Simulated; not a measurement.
All-electron atom: Ra L in [Kr] 4d3.

All-electron calculation, Dirac Kohn-Sham, PBE, spin-unpolarised, spherical densities, finite nucleus; open shells fill j = l - 1/2 first; Fermi nuclear charge, rms radius 5.7211 fm. Program: a radial shooting solver on a logarithmic mesh with Libxc functionals.

Energy parts (Ry):
total: -46666.5977
kinetic: 56505.6864
electron-nucleus: -111950.0053
Hartree: 9458.5383
exchange-correlation: -680.8170

Orbitals (lengths in bohr, moments of r in powers of bohr; r(max) is where P^2 peaks):
[
 {"orbital": "1s1/2", "occ.": "2", "eigenvalue (Ry)": "-7819.333", "r(max)": "0.008785", "<1/r>": "113.4", "small-component weight": "1.15e-01"},
 {"orbital": "2s1/2", "occ.": "2", "eigenvalue (Ry)": "-1584.760", "r(max)": "0.05189", "<1/r>": "28.43", "small-component weight": "2.69e-02"},
 {"orbital": "2p1/2", "occ.": "2", "eigenvalue (Ry)": "-1533.900", "r(max)": "0.03743", "<1/r>": "28.40", "small-component weight": "2.70e-02"},
 {"orbital": "2p3/2", "occ.": "4", "eigenvalue (Ry)": "-1307.713", "r(max)": "0.04584", "<1/r>": "21.66", "small-component weight": "2.32e-02"},
 {"orbital": "3s1/2", "occ.": "2", "eigenvalue (Ry)": "-524.5729", "r(max)": "0.1454", "<1/r>": "10.52", "small-component weight": "9.36e-03"},
 {"orbital": "3p1/2", "occ.": "2", "eigenvalue (Ry)": "-501.8367", "r(max)": "0.1349", "<1/r>": "10.43", "small-component weight": "9.31e-03"},
 {"orbital": "3p3/2", "occ.": "4", "eigenvalue (Ry)": "-448.9231", "r(max)": "0.1513", "<1/r>": "8.663", "small-component weight": "8.25e-03"},
 {"orbital": "3d3/2", "occ.": "4", "eigenvalue (Ry)": "-412.8233", "r(max)": "0.1166", "<1/r>": "8.543", "small-component weight": "8.09e-03"},
 {"orbital": "3d5/2", "occ.": "6", "eigenvalue (Ry)": "-401.7600", "r(max)": "0.1210", "<1/r>": "8.172", "small-component weight": "7.82e-03"},
 {"orbital": "4s1/2", "occ.": "2", "eigenvalue (Ry)": "-241.4661", "r(max)": "0.3103", "<1/r>": "4.967", "small-component weight": "4.05e-03"},
 {"orbital": "4p1/2", "occ.": "2", "eigenvalue (Ry)": "-231.3717", "r(max)": "0.3048", "<1/r>": "4.889", "small-component weight": "3.97e-03"},
 {"orbital": "4p3/2", "occ.": "4", "eigenvalue (Ry)": "-214.2415", "r(max)": "0.3311", "<1/r>": "4.285", "small-component weight": "3.63e-03"},
 {"orbital": "4d3/2", "occ.": "3", "eigenvalue (Ry)": "-198.5280", "r(max)": "0.3137", "<1/r>": "4.164", "small-component weight": "3.47e-03"},
 {"orbital": "4d5/2", "occ.": "0", "eigenvalue (Ry)": "-194.9612", "r(max)": "0.3208", "<1/r>": "4.036", "small-component weight": "3.39e-03"}
]

The highest occupied level is 4d3/2 at -2701.1 eV. The density falls to 0.001 e/bohr^3 at r = 0.88 bohr. The electron density at the nucleus is 4.437e+06 e/bohr^3. Summed over all electrons, <r^2> = 1.809 bohr^2, which gives a Langevin (diamagnetic) susceptibility term of -1.43 x 10^-6 cm^3/mol. For comparison, the ionisation energy in NIST's Atomic Spectra Database is 2731 eV (theoretical). In exact Kohn-Sham theory the highest level is minus the ionisation energy, but local and semilocal functionals leave it too shallow, through self-interaction and a potential that decays too fast; potentials with the right tail come closer.

Beside tabulated values, note that spin-unpolarised runs miss the spin-polarisation part of the exchange energy of open shells.

The calculation behind this took 0.14 s (wall time) on one thread (processor not recorded).
